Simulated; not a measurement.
Values are calculated unless marked as measured or tabulated.
Exchange energies: the exact (Fock) value of the Kohn-Sham orbitals and density-functional approximations, as 100 (|E| - |E exact|)/|E exact|, negative where the magnitude is too small. Species: S+ [Ne] 3s2 3p3; He [He]; Eu [Xe] 4f7 6s2. Level of theory: non-relativistic Kohn-Sham, LDA (Slater exchange, Perdew-Wang correlation), spin-polarised, spherical densities, point nucleus (a radial shooting solver on a logarithmic mesh with Libxc functionals). Every spin shell is full or empty, so the densities are truly spherical. Functionals are evaluated on that one density, not self-consistently.

| functional | S+ | He | Eu |
|---|---|---|---|
| exact (hartree) | -24.7103 | -0.997931 | -230.211 |
| LDA | -7.94 | -13.65 | -4.19 |
| PBE | -0.53 | -0.84 | -0.23 |
| RPBE | +0.03 | +0.90 | -0.08 |
| PW91 | -0.11 | -0.53 | +0.18 |
| OPTX | +0.05 | +0.31 | +1.69 |
| WC | -1.58 | -2.97 | -0.58 |
| AM05 | -6.94 | -10.39 | -3.93 |
| B86b | +0.10 | +0.13 | +0.16 |
| EV93 | +1.24 | +5.31 | -0.27 |
| APBE | +0.61 | +0.80 | +0.44 |
| TPSS | +0.23 | +0.64 | -0.22 |
| SCAN | +0.29 | +0.66 | +0.22 |
| MVS | -0.21 | +0.72 | +0.15 |

Timing: 3 timed runs behind this took 0.07 to 0.29 s of wall time each, on one thread (processor not recorded).
